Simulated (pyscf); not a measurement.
## Concerted two-bond exchange: H₂P–SiH₂–In [singlet] → H₃Si–PH–In [singlet]

Gas phase, singlet surface, charge 0. Bonds broken: In1–Si5, P2–H3. Bonds formed: In1–P2, H3–Si5. Optimised with ωB97X-D3(BJ)/def2-SVP in PySCF. Correlated levels are frozen-core, on RHF or UHF. ΔMP2 is the change of the MP2 total energy from the triple- to the quadruple-zeta basis.

Transition state (Å):

```xyz
7

In     2.1693    -1.1542     0.6414
P      0.6493     0.2343    -0.9959
H     -0.3824     1.4337     0.0023
H     -0.5202    -0.5692    -0.8705
Si     0.4843     0.9621     1.2543
H      0.9953     2.3186     1.5723
H     -0.6202     0.4633     2.1129
```

One imaginary mode, 846i cm⁻¹; descent along it reached the two sides named.

| bond | change | reactant side (Å) | saddle | product side |
|---|---|---|---|---|
| In1–Si5 | breaks | 2.7 | 2.8 | 3.3 |
| P2–H3 | breaks | 1.422 | 1.871 | 3.1 |
| In1–P2 | forms | 3.6 | 2.6 | 2.6 |
| H3–Si5 | forms | 2.9 | 1.594 | 1.491 |

Electronic energies relative to the reactant's lowest minimum found (kcal/mol):

```
level                             barrier  reaction energy  reverse barrier
--------------------------------  -------  ---------------  ---------------
ωB97X-D3(BJ)/def2-TZVP               29.3            -17.2             46.5
PBE/def2-TZVP                        20.6            -15.1             35.7
r²SCAN/def2-TZVP                     21.8            -16.8             38.6
B3LYP-D3(BJ)/def2-TZVP               27.6            -15.5             43.2
PBE0-D3(BJ)/def2-TZVP                24.9            -15.5             40.4
M06-2X/def2-TZVP                     27.4            -17.0             44.4
ωB97M-D3(BJ)/def2-TZVP               28.5            -16.0             44.5
HF/def2-TZVP                         43.9            -14.9             58.7
MP2/def2-QZVPP                       23.1            -19.4             42.5
CCSD/def2-TZVPP                      30.8            -15.7             46.4
CCSD(T)/def2-TZVPP                   27.1            -16.2             43.3
CCSD(T)/def2-TZVPP + ΔMP2(QZVPP)     26.1            -16.9             43.1
```

With CCSD(T)/def2-TZVPP + ΔMP2(QZVPP) energies and thermal terms (ideal gas, 1 atm, RRHO with modes under 100 cm⁻¹ raised to 100, one conformer, R ln 2 for rigid chiral ones), in kcal/mol:

```
T (K)   ΔH‡   ΔG‡     ΔH     ΔG
-----  ----  ----  -----  -----
298    24.4  25.1  -17.0  -16.5
600    24.0  25.9  -17.1  -15.8
900    23.6  26.9  -17.2  -15.2
1200   23.1  28.0  -17.1  -14.5
```

One saddle was located; it need not be the lowest between these sides. The CCSD(T) − MP2 part came from the unnamed code, without density fitting, on the same reference. The frozen core leaves the outer d or s,p core shells of the metals and heavy elements correlated in the MP2 and CC values, and def2-TZVPP describes them poorly, which can shift differences by a few kcal/mol. Elements past Kr carry the def2 core potentials, without spin-orbit coupling.
